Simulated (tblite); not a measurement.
C₅H₃ClOP₂.
Cartesian coordinates in Å at the GFN2-xTB level; atoms count from 1:
```
atom  x, y, z in Å
O1     2.9861    0.1897    0.3870
C2     2.1695   -0.5883   -0.0353
C3     0.7215   -0.3626   -0.0860
C4     0.2419    0.8542    0.3957
C5    -1.0695    1.2606    0.4380
Cl6   -1.4065    2.8363    1.0931
P7    -2.5032    0.3999   -0.0873
C8    -1.8273   -1.0826   -0.6639
P9    -0.2091   -1.6847   -0.7583
H10    2.4691   -1.5794   -0.4353
H11    1.0016    1.5327    0.7703
H12   -2.5728   -1.7765   -1.0439
```

Level: GFN2-xTB in tblite, geometry and Hessian alike; calculated harmonic values, unscaled, isolated species. The method is semi-empirical: single wavenumbers can be off by several per cent or more. One conformer, not necessarily the lowest.

Harmonic wavenumbers (cm⁻¹): 65.9, 130.6, 141.0, 163.4, 244.3, 251.5, 268.2, 378.9, 396.8, 439.0, 470.7, 544.8, 683.3, 767.5, 769.9, 821.6, 870.0, 874.3, 920.8, 991.4, 1117.3, 1216.6, 1264.3, 1340.4, 1396.7, 1459.3, 1733.7, 2733.2, 2999.0, 3028.2.

A = 1366, B = 827.0, C = 515.1 MHz; mass 175.935 u (most abundant isotopes); point group Cs, symmetry number 1.

Task: Zero-point energy?

Result: ½Σν̃ = 14241 cm⁻¹ = 40.72 kcal/mol.

Task: Entropy at 298.15 K, 1 bar (ideal gas, RRHO, classical rotation)?

Result: Translation 41.43, rotation 30.69, vibration 23.46: S = 95.6 cal/(mol K).

Task: And Cp and H(298.15 K) − H(0)?

Result: Cp = 33.55 cal/(mol K), of which vibrations give 25.60 (their classical limit is 30 R = 59.6); H(298.15 K) − H(0) = 6.27 kcal/mol without the zero-point energy, 3.90 from vibrations.

Task: Which modes carry the vibrational entropy at 298.15 K?

Result: 65.9 cm⁻¹: 4.27; 130.6 cm⁻¹: 2.94; 141.0 cm⁻¹: 2.79; 163.4 cm⁻¹: 2.51; 244.3 cm⁻¹: 1.77; 251.5 cm⁻¹: 1.72 cal/(mol K); the other 24 give 7.46 together.

Task: How do the functions run with temperature in this model?

Result: 
```tsv
T (K)	S (cal/(mol K))	Cp (cal/(mol K))	H − H(0) (kcal/mol)	G − H(0) (kcal/mol)	ln q(vib)
50	59.5	11.3	0.45	-2.52	0.21
100	69.1	16.9	1.16	-5.74	0.99
373.15	103.6	38.4	8.97	-29.71	6.87
500	115.8	44.8	14.27	-43.64	9.57
750	135.7	52.7	26.57	-75.18	14.46
1000	151.5	57.3	40.37	-111.15	18.80
```

q(vib) and H(0) count from the zero-point level.

Task: Blend soft modes into free rotors: weight 1/[1 + (100 cm⁻¹/ν̃)⁴] for the oscillator and the rest for a rotor with moment μB/(μ + B), μ = h/(8π²ν), B = 10⁻⁴⁴ kg m². What vibrational entropy results?

Result: 22.48 cal/(mol K) in place of 23.46, which changes −T·S at 298.15 K by +0.29 kcal/mol.

Hindered rotation and anharmonicity are outside this model. Other conformers, if any are populated, would add a mixing term that is left out.

The GFN2-xTB harmonic vibrations run behind this (12 atoms in its input) took 0.89 s of wall time on one thread of Arm Neoverse N1, with a peak memory of 0.18 GiB. The host was shared with other jobs.
